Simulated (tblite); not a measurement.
Parent: `[N:1]#[C:2][SiH2:3][CH2:4][CH:5]([Cl:6])[Cl:7]` with C2–Si3–C4–C5 43°, Si3–C4–C5–Cl6 54°, C3H5Cl2NSi.

Structures optimised with GFN2-xTB, isolated species. One conformer each, not checked by frequencies here.

```
coordinate of the parent    value
                   N1≡C2  1.145 Å
                  C2–Si3  1.869 Å
                  Si3–C4  1.914 Å
                   C4–C5  1.506 Å
                  C5–Cl6  1.780 Å
                  C5–Cl7  1.787 Å
               N1–C2–Si3   179.2°
               C2–Si3–C4   105.3°
               Si3–C4–C5   111.9°
               C4–C5–Cl6   110.4°
               C4–C5–Cl7   111.3°
              Cl6–C5–Cl7   108.9°
```

Task: How does the shared frame change in `[CH3:1][Si@H:2]([C:3]#[N:4])[CH2:5][CH:6]([Cl:7])[Cl:8]` with C1–Si2–C5–C6 -49°, Si2–C5–C6–Cl7 -55°, C4H7Cl2NSi? Atoms pair as N1 = N4, C2 = C3, Si3 = Si2, C4 = C5, C5 = C6, Cl6 = Cl7, Cl7 = Cl8 (parent first).

Result: 
| parent | relative | value in the relative | change |
| --- | --- | --- | --- |
| N1≡C2 | N4≡C3 | 1.145 Å | 0.000 |
| C2–Si3 | C3–Si2 | 1.874 Å | +0.005 |
| Si3–C4 | Si2–C5 | 1.917 Å | +0.003 |
| C4–C5 | C5–C6 | 1.504 Å | -0.002 |
| C5–Cl6 | C6–Cl7 | 1.780 Å | 0.000 |
| C5–Cl7 | C6–Cl8 | 1.790 Å | +0.003 |
| N1–C2–Si3 | N4–C3–Si2 | 178.9° | -0.3 |
| C2–Si3–C4 | C3–Si2–C5 | 104.3° | -1.0 |
| Si3–C4–C5 | Si2–C5–C6 | 111.4° | -0.5 |
| C4–C5–Cl6 | C5–C6–Cl7 | 110.5° | +0.1 |
| C4–C5–Cl7 | C5–C6–Cl8 | 111.6° | +0.3 |
| Cl6–C5–Cl7 | Cl7–C6–Cl8 | 108.7° | -0.2 |

Of the parent's bonds, C2–Si3 changes most (+0.005 Å). Bonds of the relative outside the shared frame: C1–Si2 1.896 Å. Point group C1 → C1.

Task: How does the shared frame change in `[N:1]#[C:2][Si@H:3]([CH2:4][CH:5]([Cl:6])[Cl:7])[NH:8][SiH3:9]` with C2–Si3–C4–C5 38°, Si3–C4–C5–Cl6 175°, C2–Si3–N8–Si9 -57°, C3H8Cl2N2Si2? Atoms pair as N1 = N1, C2 = C2, Si3 = Si3, C4 = C4, C5 = C5, Cl6 = Cl7, Cl7 = Cl6 (parent first).

Result: 
```tsv
parent	relative	value in the relative	change
N1≡C2	N1≡C2	1.145 Å	0.000
C2–Si3	C2–Si3	1.872 Å	+0.003
Si3–C4	Si3–C4	1.908 Å	-0.006
C4–C5	C4–C5	1.502 Å	-0.004
C5–Cl6	C5–Cl7	1.777 Å	-0.003
C5–Cl7	C5–Cl6	1.787 Å	0.000
N1–C2–Si3	N1–C2–Si3	179.7°	+0.5
C2–Si3–C4	C2–Si3–C4	107.1°	+1.8
Si3–C4–C5	Si3–C4–C5	110.7°	-1.2
C4–C5–Cl6	C4–C5–Cl7	110.4°	0.0
C4–C5–Cl7	C4–C5–Cl6	111.6°	+0.3
Cl6–C5–Cl7	Cl7–C5–Cl6	108.7°	-0.2
```

Of the parent's bonds, Si3–C4 changes most (-0.006 Å). Bonds of the relative outside the shared frame: Si3–N8 1.720, N8–Si9 1.747 Å. Point group C1 → C1.

All values are computed, not measured.

Time and hardware: 3 timed runs behind this (GFN2-xTB geometry optimisation; inputs of 12 to 17 atoms) needed 1.3 to 2.6 s of wall time each, on one thread of Arm Neoverse N1. The hosts were shared, so the times are rough.
